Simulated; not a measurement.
Results of a calculation; reference values are marked as such.
La III, 55 electrons, occupied as [Xe] 5d1.

Level of theory: Dirac Kohn-Sham, PBEsol, spin-unpolarised, spherical densities, finite nucleus; open shells are shared between the two j in proportion to 2j + 1; Fermi nuclear charge, rms radius 4.855 fm (a radial shooting solver on a logarithmic mesh with Libxc functionals).

Energy parts (hartree):
| part | energy |
|---|---|
| total | -8493.2288 |
| kinetic | 9087.6824 |
| electron-nucleus | -20640.4327 |
| Hartree | 3259.7848 |
| exchange-correlation | -200.2632 |

Orbitals (lengths in bohr, moments of r in powers of bohr; r(max) is where P^2 peaks; r(90%) holds 90 % of the orbital's charge):
orbital  occ.  eigenvalue (hartree)   <1/r>  r(90%)      <r^2>   r(max)  small-component weight
1s1/2       2             -1422.581   61.99  0.0452  0.0008543  0.01608                4.44e-02
2s1/2       2             -226.7803   14.58   0.166    0.01357  0.09112                9.61e-03
2p1/2       2             -213.9421   14.57   0.148   0.009964  0.06951                9.65e-03
2p3/2       4             -198.7709   13.25   0.156    0.01123  0.07467                9.09e-03
3s1/2       2             -48.86729   5.250   0.419    0.09295   0.2607                2.92e-03
3p1/2       2             -43.45011   5.164   0.413    0.08776   0.2473                2.87e-03
3p3/2       4             -40.49384   4.835   0.430    0.09540   0.2586                2.71e-03
3d3/2       4             -30.99202   4.699   0.404    0.07850   0.2082                2.59e-03
3d5/2       6             -30.35929   4.615   0.409    0.08068   0.2114                2.55e-03
4s1/2       2             -10.23500   2.172   0.940     0.4832   0.6087                8.97e-04
4p1/2       2              -8.24161   2.068   0.982     0.5178   0.6191                8.32e-04
4p3/2       4              -7.61091   1.961    1.02     0.5600   0.6434                7.82e-04
4d3/2       4              -4.34104   1.742    1.15     0.6740   0.6675                6.41e-04
4d5/2       6              -4.23156   1.715    1.16     0.6910   0.6755                6.28e-04
5s1/2       2              -1.89252  0.8560    2.23      2.708    1.408                2.01e-04
5p1/2       2              -1.34831  0.7579    2.52      3.405    1.540                1.61e-04
5p3/2       4              -1.25423  0.7208    2.63      3.708    1.605                1.49e-04
5d3/2     0.4              -0.54394  0.5034    3.86      7.536    2.118                7.56e-05
5d5/2     0.6              -0.53486  0.4960    3.91      7.742    2.147                7.36e-05

The highest occupied level is 5d5/2 at -14.554 eV. For comparison, the ionisation energy in NIST's Atomic Spectra Database is 19.177 eV (measured). In exact Kohn-Sham theory the highest level is minus the ionisation energy, but local and semilocal functionals leave it too shallow, through self-interaction and a potential that decays too fast; potentials with the right tail come closer. Summed over all electrons, <r^2> = 47.43 bohr^2, which gives a Langevin (diamagnetic) susceptibility term of -37.6 x 10^-6 cm^3/mol.

Beside tabulated values, note that spin-unpolarised runs miss the spin-polarisation part of the exchange energy of open shells.

Run time: the run behind this took 0.1 s (wall time) on one thread (processor not recorded).
